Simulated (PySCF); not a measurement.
NICS in rings of unrelated molecules.

Definitions: NICS(0) = −σiso at the ring centroid; NICS(1) = −σiso and NICS(1)zz = −σzz at ±1 Å along the ring normal z. Level: GIAO PBE0/pcSseg-1 (PySCF, non-relativistic, gas phase) on the GFN2-xTB geometries, one conformer each. Atom numbers follow the mapped SMILES.

**Question.** Order these rings by mean NICS(1)zz, lowest (most negative) first (ppm).
A. ring C6–C7–C8 in `[CH3:1][C@@H:2]1[CH2:3][Si@@H:4]([CH2:5][C:6]2=[CH:7][CH2:8]2)[O:9]1`
B. ring C5–C6–C7 in `[CH3:1][CH:2]([CH3:3])[P-:4][CH:5]1[CH2:6][CH2:7]1` (charge -1)
C. ring Si3–C5–C6–C7 in `[CH:1]#[C:2][Si@:3]1([F:4])[CH2:5][CH:6]=[C:7]1[CH2:8][F:9]`
D. ring P5–C6–C7–C8–C9–C10 in `[CH3:1][C:2](=[O:3])[CH2:4][P:5]1[CH:6]=[CH:7][CH2:8][CH:9]=[CH:10]1`
E. ring C3–Si4–O5–Si6 in `[CH3:1][O:2][C@@H:3]1[SiH2:4][O:5][Si@@H:6]1[O:7][SiH3:8]`
F. ring C5–C6–C7–C8–N9–C10 in `[CH3:1][P@@:2](=[O:3])([OH:4])[c:5]1[cH:6][cH:7][cH:8][n:9][cH:10]1`
G. ring C3–C4–N5–N6–C7–N8 in `[CH3:1][O:2][c:3]1[cH:4][n:5][n:6][cH:7][n:8]1`

**Answer.** F (-28.3), G (-24.4), B (-22.3), A (-16.2), D (-3.1), E (-0.2), C (2.4).

```json
{"SMILES": "C[P@@](=O)(O)c1cccnc1", "ring": "6-membered ring with N; formal bonds all aromatic", "NICS(0)": "-7.5", "NICS(1)": "-11.4", "NICS(1)zz": "-28.3", "HOMA": "0.99", "rms pucker (Å)": "0.00", "ring atoms with four or more neighbours": "0"}
{"SMILES": "COc1cnncn1", "ring": "6-membered ring with 3 N; formal bonds all aromatic", "NICS(0)": "-4.3", "NICS(1)": "-10.0", "NICS(1)zz": "-24.4", "HOMA": "0.94", "rms pucker (Å)": "0.00", "ring atoms with four or more neighbours": "0"}
{"SMILES": "CC(C)[P-]C1CC1", "ring": "3-membered carbocycle; formal bonds all single", "NICS(0)": "-44.0", "NICS(1)": "-9.0", "NICS(1)zz": "-22.3", "HOMA": "–", "rms pucker (Å)": "0.00", "ring atoms with four or more neighbours": "3"}
{"SMILES": "C[C@@H]1C[Si@@H](CC2=CC2)O1", "ring": "3-membered carbocycle; formal bonds 1 double, 2 single", "NICS(0)": "-30.2", "NICS(1)": "-7.0", "NICS(1)zz": "-16.2", "HOMA": "–", "rms pucker (Å)": "0.00", "ring atoms with four or more neighbours": "1"}
{"SMILES": "CC(=O)CP1C=CCC=C1", "ring": "6-membered ring with P; formal bonds 2 double, 4 single", "NICS(0)": "-2.2", "NICS(1)": "-3.6", "NICS(1)zz": "-3.1", "HOMA": "–", "rms pucker (Å)": "0.23", "ring atoms with four or more neighbours": "1"}
{"SMILES": "CO[C@@H]1[SiH2]O[Si@@H]1O[SiH3]", "ring": "4-membered ring with O and 2 Si; formal bonds all single", "NICS(0)": "-3.7", "NICS(1)": "-2.1", "NICS(1)zz": "-0.2", "HOMA": "–", "rms pucker (Å)": "0.05", "ring atoms with four or more neighbours": "3"}
{"SMILES": "C#C[Si@]1(F)CC=C1CF", "ring": "4-membered ring with Si; formal bonds 1 double, 3 single", "NICS(0)": "-0.5", "NICS(1)": "-2.7", "NICS(1)zz": "2.4", "HOMA": "–", "rms pucker (Å)": "0.00", "ring atoms with four or more neighbours": "2"}
```

NICS(0) gives another order. The isotropic NICS(1) gives another order. HOMA uses Krygowski's 1993 parameters; it is left out where a ring has a four-coordinate atom, a triple bond, no multiple bond or a kind of bond without parameters. NICS(1) and NICS(1)zz are means over the two faces.

Run times: 7 timed runs behind this (PBE0/pcSseg-1 NMR shielding; inputs of 13 to 21 atoms) took 36 to 91 s of wall time each (median 53 s), on one thread of various Arm Neoverse and Intel Xeon processors (where recorded). Some hosts were shared with other jobs, which can slow a run.
